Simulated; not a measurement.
Nudged elastic band run: AlBrF₂H₂

Input file:

```yaml
crystal:
  periodic: [false, false, false]
  atoms:
    - { symbol: Al, position_ang: [-0.080966, -0.610894, 0.130415] }
    - { symbol: Br, position_ang: [2.090153, -1.065206, -0.033641] }
    - { symbol: F, position_ang: [-1.087273, -0.983716, -1.123156] }
    - { symbol: F, position_ang: [-0.745112, -0.220896, 1.594176] }
    - { symbol: H, position_ang: [0.044619, 1.379159, -0.637211] }
    - { symbol: H, position_ang: [-0.221319, 1.501654, 0.069417] }
basis:
  gaussian: { orbitals: def2-SVP }
hamiltonian:
  xc: r2scanh
neb:
  order_check: false
  images: 5
  f_tol: 0.05
  max_iterations: 60
  final_atoms:
    - { symbol: Al, position_ang: [-0.82461759, -0.17125329, 0.22197273] }
    - { symbol: Br, position_ang: [1.85926669, -0.28062945, -0.35373366] }
    - { symbol: F, position_ang: [-1.2879565, -1.30043701, -0.90439992] }
    - { symbol: F, position_ang: [-0.68967583, -0.71661946, 1.7849117] }
    - { symbol: H, position_ang: [1.92431451, 1.1066386, -0.67324197] }
    - { symbol: H, position_ang: [-0.98122928, 1.36240161, -0.07550889] }
  initial_path:
    images:
      - { positions_ang: [[-0.080966, -0.610894, 0.130415], [2.090153, -1.065206, -0.033641], [-1.087273, -0.983716, -1.123156], [-0.745112, -0.220896, 1.594176], [0.044619, 1.379159, -0.637211], [-0.221319, 1.501654, 0.069417]] }
      - { positions_ang: [[-0.24614182, -0.55918226, 0.14539561], [2.12757404, -0.83749963, -0.10061782], [-1.19118348, -1.03486869, -1.10244961], [-0.81298639, -0.31326461, 1.65126664], [0.30023335, 1.26814111, -0.53786647], [-0.1773937, 1.47677508, -0.05572834]] }
      - { positions_ang: [[-0.41131764, -0.50747052, 0.16037623], [2.16499508, -0.60979327, -0.16759465], [-1.29509396, -1.08602138, -1.08174322], [-0.88086078, -0.40563322, 1.70835727], [0.55584771, 1.15712322, -0.43852194], [-0.13346841, 1.45189617, -0.18087369]] }
      - { positions_ang: [[-0.57649346, -0.45575878, 0.17535684], [2.20241612, -0.3820869, -0.23457147], [-1.39900443, -1.13717407, -1.06103683], [-0.94873518, -0.49800183, 1.76544791], [0.81146206, 1.04610533, -0.33917741], [-0.08954311, 1.42701725, -0.30601903]] }
      - { positions_ang: [[-0.6592015, -0.36092362, 0.19089547], [2.08803297, -0.34826775, -0.2742922], [-1.36198846, -1.19159505, -1.00882453], [-0.86238206, -0.57087437, 1.77193584], [1.18241288, 1.06628309, -0.45053226], [-0.38677183, 1.40547871, -0.22918232]] }
      - { positions_ang: [[-0.74190955, -0.26608845, 0.2064341], [1.97364983, -0.3144486, -0.31401293], [-1.32497248, -1.24601603, -0.95661222], [-0.77602895, -0.64374692, 1.77842377], [1.5533637, 1.08646084, -0.56188711], [-0.68400056, 1.38394016, -0.1523456]] }
      - { positions_ang: [[-0.82461759, -0.17125329, 0.22197273], [1.85926669, -0.28062945, -0.35373366], [-1.2879565, -1.30043701, -0.90439992], [-0.68967583, -0.71661946, 1.7849117], [1.92431451, 1.1066386, -0.67324197], [-0.98122928, 1.36240161, -0.07550889]] }
```

Command:

```bash
$ dft run input.yaml --threads 2 --pin off --max-ram 3072MiB --backend cpu --events-out ev --progress --plain --runs-dir out
```

Output, in part (warnings, iteration lines, the closing report on the highest movable image, with atoms numbered from 0):

```
NEB end point (image 0): max|allowed force component| = 3.914e-3 eV/Å (the criterion of neb.relax_end_points is 1.000e-2)
NEB end point (image 6): max|allowed force component| = 1.805e-2 eV/Å (the criterion of neb.relax_end_points is 1.000e-2)
NEB iter   1: max|band force component| = 2.995e0 eV/Å  barrier→ = 2.0820 eV  barrier← = 0.8922 eV  Δτ_max = 0.2000 Å  (174 SCF iters)
NEB iter   2: max|band force component| = 1.412e0 eV/Å  barrier→ = 1.4896 eV  barrier← = 0.2997 eV  Δτ_max = 0.1985 Å  (141 SCF iters)
NEB iter   3: max|band force component| = 4.611e0 eV/Å  barrier→ = 1.6861 eV  barrier← = 0.4962 eV  Δτ_max = 0.1021 Å  (141 SCF iters)
NEB iter   4: max|band force component| = 5.789e-1 eV/Å  barrier→ = 1.4020 eV  barrier← = 0.2122 eV  Δτ_max = 0.0778 Å  (130 SCF iters)
NEB iter   5: max|band force component| = 3.275e-1 eV/Å  barrier→ = 1.3896 eV  barrier← = 0.1998 eV  CI = image 4  Δτ_max = 0.1682 Å  (123 SCF iters)
NEB iter   6: max|band force component| = 3.948e-1 eV/Å  barrier→ = 1.4253 eV  barrier← = 0.2355 eV  CI = image 4  Δτ_max = 0.0685 Å  (127 SCF iters)
NEB iter   7: max|band force component| = 2.484e-1 eV/Å  barrier→ = 1.4165 eV  barrier← = 0.2267 eV  CI = image 4  Δτ_max = 0.0190 Å  (124 SCF iters)
NEB iter   8: max|band force component| = 1.779e-1 eV/Å  barrier→ = 1.4158 eV  barrier← = 0.2259 eV  CI = image 4  Δτ_max = 0.0226 Å  (121 SCF iters)
NEB iter   9: max|band force component| = 1.392e-1 eV/Å  barrier→ = 1.4155 eV  barrier← = 0.2256 eV  CI = image 4  Δτ_max = 0.0172 Å  (115 SCF iters)
NEB iter  10: max|band force component| = 3.633e-2 eV/Å  barrier→ = 1.4152 eV  barrier← = 0.2254 eV  CI = image 4  Δτ_max = 0.0000 Å  (243 SCF iters)
Total energy: -82094.94746219 eV, -3016.9336732816 hartree
Atom 0 at    -0.582026    -0.216895     0.149204 Å, force     0.005600    -0.020407     0.006096 eV/Å
Atom 1 at     1.970243    -0.295531    -0.278193 Å, force     0.007636    -0.001042    -0.001214 eV/Å
Atom 2 at    -1.274898    -1.164645    -1.016103 Å, force    -0.001804     0.002804     0.022897 eV/Å
Atom 3 at    -0.791988    -0.556916     1.754521 Å, force    -0.008658    -0.004733    -0.024214 eV/Å
Atom 4 at     1.014041     0.898688    -0.374317 Å, force    -0.001443    -0.001321     0.000715 eV/Å
Atom 5 at    -0.335270     1.335399    -0.235112 Å, force    -0.001331     0.024699    -0.004281 eV/Å
Dipole moment:     0.369988     0.327946    -0.136388 e Å
```

The run converged. A vibrational analysis at the climbing image gives one clearly imaginary mode, 435i cm⁻¹: a first-order saddle point. The orbitals stay closed-shell, which can raise the energy where a bond breaks towards radicals; this wasn't checked here.

Final band (atoms are numbered from 1 in the order of the input):

| image | path coordinate (Å) | energy (kJ/mol) | H5–H6 (Å) | Al1–H6 (Å) | Br2–H5 (Å) |
| --- | --- | --- | --- | --- | --- |
| 0 | 0.00 | 0.0 | 0.76 | 2.12 | 3.24 |
| 1 | 0.48 | 1.2 | 0.77 | 2.13 | 2.92 |
| 2 | 0.96 | 15.1 | 0.78 | 2.04 | 2.42 |
| 3 | 1.44 | 84.0 | 0.93 | 1.79 | 1.93 |
| 4 | 1.92 | 136.6 | 1.43 | 1.62 | 1.53 |
| 5 | 2.53 | 123.5 | 2.17 | 1.58 | 1.43 |
| 6 | 3.15 | 114.8 | 2.98 | 1.57 | 1.43 |

The run took 52 s on 2 threads of AMD EPYC 9R45 96-Core Processor (Zen 5) (shared host), peak memory 0.22 GiB.
